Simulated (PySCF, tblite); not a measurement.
Isomers of C8H12F2. All values are computed: GFN2-xTB (tblite) harmonic vibrations without scaling, gas phase. Against measured fundamentals such values can be off by several per cent, at times by over 20. One conformer each.

Electronic energies: PBE0/pcSseg-1 single points on the GFN2-xTB geometries (PySCF, gas phase).

| SMILES | electronic energy, lowest = 0 (kJ/mol) |
| --- | --- |
| FC[C@@]12C[C@@H](F)CC[C@@H]1C2 | 38.1 |
| C=C(C)[C@@H](C)[C@H]1[C@H](F)[C@@H]1F | 170.3 |
| C=C1CCCC[C@@H]1C(F)F | 0.0 |
| CC[C@@H]1C[C@]12[C@H](F)[C@]2(C)F | 174.4 |

Question: How do GFN2-xTB zero-point energies change the relative energies?

Answer: 
```csv
SMILES,ZPE (kJ/mol),of it from modes above 1550 cm⁻¹,electronic (kJ/mol),"with ZPE, lowest = 0 (kJ/mol)",lowest mode (cm⁻¹),rings
C=C1CCCC[C@@H]1C(F)F,483.2,225.2,0.0,0.0,74,1
FC[C@@]12C[C@@H](F)CC[C@@H]1C2,484.7,214.8,38.1,39.6,65,2
C=C(C)[C@@H](C)[C@H]1[C@H](F)[C@@H]1F,471.9,228.8,170.3,158.9,38,1
CC[C@@H]1C[C@]12[C@H](F)[C@]2(C)F,474.1,227.4,174.4,165.3,75,2
```

The zero-point energies span 12.8 kJ/mol, from `C=C(C)[C@@H](C)[C@H]1[C@H](F)[C@@H]1F` to `FC[C@@]12C[C@@H](F)CC[C@@H]1C2`. The order is unchanged.

Question: And how do the electronic energies of GFN2-xTB itself compare?

Answer: `C=C1CCCC[C@@H]1C(F)F` 6.1; `FC[C@@]12C[C@@H](F)CC[C@@H]1C2` 0.0; `C=C(C)[C@@H](C)[C@H]1[C@H](F)[C@@H]1F` 143.2; `CC[C@@H]1C[C@]12[C@H](F)[C@]2(C)F` 134.2 kJ/mol, lowest = 0. Against the energies above, taken from the same isomer `C=C1CCCC[C@@H]1C(F)F`, the largest difference is 46.3 kJ/mol.

Question: What do entropy and thermal enthalpy add at 298.15 K and 1 bar (rigid rotor, harmonic oscillator, one conformer each)?

Answer: 
```
                               SMILES  point group  symmetry number  S (J/(mol K))  H − H(0) (kJ/mol)  ZPE + H − H(0) − TS (kJ/mol)
                 C=C1CCCC[C@@H]1C(F)F           C1                1          398.7              27.49                         391.9
       FC[C@@]12C[C@@H](F)CC[C@@H]1C2           C1                1          395.5              26.86                         393.7
C=C(C)[C@@H](C)[C@H]1[C@H](F)[C@@H]1F           C1                1          442.7              32.31                         372.2
    CC[C@@H]1C[C@]12[C@H](F)[C@]2(C)F           C1                1          427.3              31.53                         378.3
```

Wall-clock times with 22 atoms in the input, where recorded: PBE0/pcSseg-1 NMR shielding in PySCF (4 runs), 24 s to 1.7 min each. They ran on one thread of various AMD EPYC and Arm Neoverse processors (where recorded). Each time covers all that its run computed. Some hosts were shared with other jobs, which can slow a run.
